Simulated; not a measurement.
Values are calculated unless marked as measured or tabulated.
Rn2+, configuration [Hg] 6p4 (the NIST ground configuration). Level of theory: Dirac Kohn-Sham, PBE, spin-unpolarised, spherical densities, point nucleus; open shells fill j = l - 1/2 first (a radial shooting solver on a logarithmic mesh with Libxc functionals).

Normalised radial functions P(r) = r R(r) (large component), r in bohr:

r            5d3/2    5d5/2
0.0009173   0.0000   0.0000
0.001243    0.0001   0.0000
0.001671    0.0001   0.0000
0.002265    0.0003   0.0001
0.003046    0.0005   0.0002
0.004128    0.0011   0.0005
0.005549    0.0021   0.0012
0.007521    0.0044   0.0028
0.01011     0.0090   0.0063
0.0137      0.0185   0.0139
0.01842     0.0365   0.0290
0.02497     0.0708   0.0591
0.03357     0.1277   0.1110
0.0455      0.2161   0.1946
0.06117     0.3213   0.2988
0.0829      0.4033   0.3887
0.1115      0.3712   0.3761
0.1511      0.1348   0.1660
0.2031     -0.2594  -0.2144
0.2752     -0.5736  -0.5480
0.3701     -0.4601  -0.4831
0.5015      0.1415   0.0748
0.6743      0.8207   0.7551
0.9139      1.1195   1.0970
1.229       0.9116   0.9324
1.665       0.4907   0.5251
2.239       0.1796   0.2026
3.034       0.0390   0.0470
4.079       0.0048   0.0063
5.529       0.0002   0.0003
7.433       0.0000   0.0000

5d3/2: eigenvalue -67.881 eV, 2 radial nodes at r = 0.168, 0.473 bohr, <r> = 1.06 bohr, 90 % of the charge inside 1.56 bohr. 5d5/2: eigenvalue -63.445 eV, 2 radial nodes at r = 0.174, 0.486 bohr, <r> = 1.09 bohr, 90 % of the charge inside 1.61 bohr.

The run behind this needed 0.18 s of wall time on one thread (processor not recorded).
